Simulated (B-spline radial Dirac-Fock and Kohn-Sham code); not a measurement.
**Ac: eigenvalues, ΔSCF and the reference**

System: neutral actinium, 1s2 2s2 2p6 3s2 3p6 3d10 4s2 4p6 4d10 4f14 5s2 5p6 5d10 5f2 6s2 6p6 6d1 (an excited configuration).

The density-functional columns are spherical, spin-unpolarised Dirac-Kohn-Sham results without Breit or QED terms: −ε is minus the orbital energy of the initial state and ΔSCF the difference of two total energies. The reference in the last column comes from multi-electron Dirac-Fock with separately optimised hole states, Breit and Lamb-shift corrections added in first order. All numbers are from a radial finite-basis atomic code, in eV; a selection of levels is shown. For the 1s level of heavy atoms much of the gap between ΔSCF and the reference is the Breit and QED part, -655.3 eV here; for other levels the error of the functional can be larger.

```
     level    LDA −ε  LDA ΔSCF  Dirac-Fock
    K (1s)  106676.4  107400.6    106754.5
   L1 (2s)   19675.0   19808.7     19854.4
L2 (2p1/2)   18972.6   19149.2     19084.3
L3 (2p3/2)   15726.5   15865.1     15872.4
   M1 (3s)    4903.9    4940.4      5010.9
M2 (3p1/2)    4580.5    4620.6      4664.3
M3 (3p3/2)    3839.5    3873.4      3924.1
M4 (3d3/2)    3312.9    3355.1      3373.3
M5 (3d5/2)    3159.8    3200.0      3222.8
   N1 (4s)    1216.1    1229.6      1277.6
N2 (4p1/2)    1071.3    1084.8      1122.8
N3 (4p3/2)     881.2     893.1       931.6
N4 (4d3/2)     646.5     658.4       682.4
N5 (4d5/2)     611.2     622.7       647.0
N6 (4f5/2)     303.2     315.1       318.3
N7 (4f7/2)     294.3     306.0       309.7
   O1 (5s)     259.9     264.2       280.3
O2 (5p1/2)     205.2     209.2       220.1
O3 (5p3/2)     162.3     165.6       177.8
O4 (5d3/2)     82.25     84.87       87.12
O5 (5d5/2)     76.08     78.56       80.98
 O6,7 (5f)      0.39      1.32        0.23
   P1 (6s)     40.30     41.60       45.09
P2 (6p1/2)     25.37     26.60       27.33
P3 (6p3/2)     18.92     20.11       20.93
 P4,5 (6d)      3.57      4.68        5.13
```

Values without a named source are computed, but for edge energies of neutral atoms, which are taken from tables.
